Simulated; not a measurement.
Reactions of CH₇AlSiTe, SMILES `[SiH3][CH2][AlH][TeH]`.

Gas-phase electronic energies from the program, PBE0-D4/def2-TZVP geometries. CBS: MP2 limit from def2 TZ/QZ plus the TZ coupled-cluster correction, frozen cores. This one scheme is used for every species. DFT in def2-TZVPP. def2 core potentials past Kr. For Sn, Te outer-core shells are correlated without core-valence functions, which leaves a few kJ/mol of doubt a bond. One conformer a species, not always the lowest. Close contacts that the SMILES don't draw, and that count in the energies: O···B 1.68 Å in `BCO`.

| reaction | PBE-D4 (kcal/mol) | HF/CBS(def2) (kcal/mol) | CCSD/CBS(def2) (kcal/mol) | ωB97X-V (kcal/mol) | CCSD(T)/CBS(def2) (kcal/mol) |
| --- | --- | --- | --- | --- | --- |
| `[SiH3][CH2][AlH][TeH]` + NH₃ → `[NH2][AlH][CH2][SiH3]` + H₂Te | 8.2 | 5.3 | 7.5 | 5.8 | 8.0 |
| `[SiH3][CH2][AlH][TeH]` + `[SiH3]C(Cl)Cl` → `[SiH3]C(Cl)(Cl)[TeH]` + `[AlH2][CH2][SiH3]` | 40.3 | 47.2 | 41.6 | 41.4 | 40.4 |
| `[SiH3][CH2][AlH][TeH]` + `FC(F)F` → `FC(F)(F)[TeH]` + `[AlH2][CH2][SiH3]` | 44.3 | 50.1 | 47.9 | 44.8 | 47.4 |
| `[SiH3][CH2][AlH][TeH]` + `N[SiH3]` → `N[SiH2][TeH]` + `[AlH2][CH2][SiH3]` | 13.8 | 15.5 | 15.4 | 14.5 | 15.4 |
| `[SiH3][CH2][AlH][TeH]` + `SC1CO1` → `[SiH3]SC1CO1` + `[CH3][AlH][TeH]` | -11.8 | -12.2 | -11.1 | -11.3 | -11.1 |
| `[SiH3][CH2][AlH][TeH]` + `CCBS` → `CCBS[SiH3]` + `[CH3][AlH][TeH]` | -9.4 | -10.6 | -9.4 | -9.3 | -9.3 |
| `[SiH3][CH2][AlH][TeH]` + `BCO` → `BCO[SiH3]` + `[CH3][AlH][TeH]` | -13.3 | -30.4 | -19.3 | -18.1 | -17.3 |
| `[SiH3][CH2][AlH][TeH]` + `[OH][SnH3]` → `[SiH3][O][SnH3]` + `[CH3][AlH][TeH]` | -19.0 | -29.2 | -23.4 | -22.6 | -22.5 |
| `[SiH3][CH2][AlH][TeH]` + SiH₄ → `[SiH3][TeH]` + `[AlH2][CH2][SiH3]` | 17.3 | 17.0 | 17.8 | 17.0 | 18.2 |
| `[SiH3][CH2][AlH][TeH]` + `[NH2][AlH][SiH3]` → `[NH2][AlH][SiH2][TeH]` + `[AlH2][CH2][SiH3]` | 14.5 | 15.9 | 15.3 | 15.0 | 15.2 |

Largest T1 diagnostic: 0.014, for `[OH][SnH3]`.

Wall times of runs on species here (3 to 14 atoms): PBE-D4/def2-TZVPP single point (24 runs), 0.3 to 3.7 s each; wB97X-V/def2-TZVPP single point (24 runs), 0.75 to 11 s each; PBE0-D4/def2-TZVP relaxation (24 runs), 1.4 s to 1.9 min each; PBE0-D4/def2-TZVP vibrational analysis (21 runs), 1.5 s to 4.6 min each. They ran on 2 to 4 threads of various AMD EPYC, Arm Neoverse and Intel Xeon processors (where recorded). Some hosts were shared, and the program was a development build.
